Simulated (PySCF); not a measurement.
C6H4FNO2.
Z-matrix (Å and degrees, PBE0-D3(BJ)/def2-SVP geometry), rows numbered from 1:
```
O 
N   1  1.2098
O   2  1.2098  1  125.47
C   2  1.4724  1  117.31  3  -179.85
C   4  1.3902  2  118.90  1  -179.67
C   5  1.3927  4  118.14  2  -179.92
C   6  1.3935  5  120.66  4     0.03
C   7  1.3922  6  119.23  5    -0.03
F   8  1.3273  7  119.19  6   179.97
C   8  1.3876  7  121.74  6    -0.02
H   5  1.0894  4  119.36  2     0.05
H   6  1.0918  5  119.74  4   179.98
H   7  1.0914  6  121.70  5   179.95
H  10  1.0894  4  120.82  2    -0.10
```

Linear response at PBE0/def2-SVPD (PySCF, frozen core in the response, non-relativistic).

Static isotropic polarisability: 85.59 au (12.68 Å³), principal values 47.5, 96.4, 112.8 au.

(1) What is the polarisability at 1064 nm and at the sodium D line?

(2) What is the isotropic C6 coefficient between two such molecules, C6 = (3/π)∫α(iω)² dω?

(3) Which effective excitation energy ω̄ makes London's formula C6 = (3/4)α²ω̄ exact here?

(4) What three-body coefficient follows from the one-pole estimate C9 = (3/4)·α·C6?

(5) The lowest 6 singlets have (eV, f): 4.00, 0.000; 4.35, 0.033; 4.47, 0.000; 4.98, 0.178; 6.06, 0.033; 6.25, 0.065. What share of the static polarisability do they carry in the sum over states α = Σ f/ω²?

(6) How many electrons N does the Slater–Kirkwood formula C6 = (3/4)·√N·α^(3/2) need to give this C6?

(7) What n − 1 at the D line would an ideal gas of it have at 273.15 K and 1 atm (2.6868 × 10¹⁹ cm⁻³), by n − 1 = 2π·N·α′?

(8) What molar refraction at the D line follows from R = (4π/3)·N_A·α′, with α′ the polarisability volume?

(9) How anisotropic is the static polarisability, by Δα² = ½[(α1 − α2)² + (α2 − α3)² + (α3 − α1)²]?

## Answers

(1) 86.77 au at 1064 nm (+1.4 %), 89.79 au at 589.3 nm (+4.9 %). The rise at 589.3 nm is 3.55 times that at 1064 nm; a pure ω² law gives 3.26. The lowest singlet lies at 310 nm, shorter than both wavelengths.

(2) 2868 au (Eh·bohr⁶) by a ten-point quadrature over imaginary frequencies, which is 1710 eV·Å⁶ or 165 J·nm⁶/mol.

(3) ω̄ = 4·C6/(3α²) = 0.522 Eh = 14.2 eV. A one-pole form α(ω) = α/(1 − ω²/ω̄²) fitted to the 1064 nm value gives 10.0 eV.

(4) 184000 au. This is an estimate from the two numbers above, not a computed integral.

(5) 8.51 au, 9.9 % of α; the largest term, 5.30 au, is that of the state at 4.98 eV. Their oscillator strengths add up to 0.31. Higher states carry the rest.

(6) N = (4·C6/3)²/α³ = 23.3; the species has 72 electrons in all.

(7) 22.46 × 10⁻⁴, a formal value whether or not that pressure can be reached.

(8) α′ = 13.31 Å³ gives R = 33.56 cm³/mol, for isolated, non-vibrating species.

(9) Δα = 58.9 au, or 0.69 of the isotropic value.

Time and hardware: the TDDFT PBE0/def2-SVPD run behind this (14 atoms in its input) took 88 s of wall time on one thread of Intel Xeon Platinum 8259CL, with a peak memory of 1 GiB. The host was shared, so the time is rough.
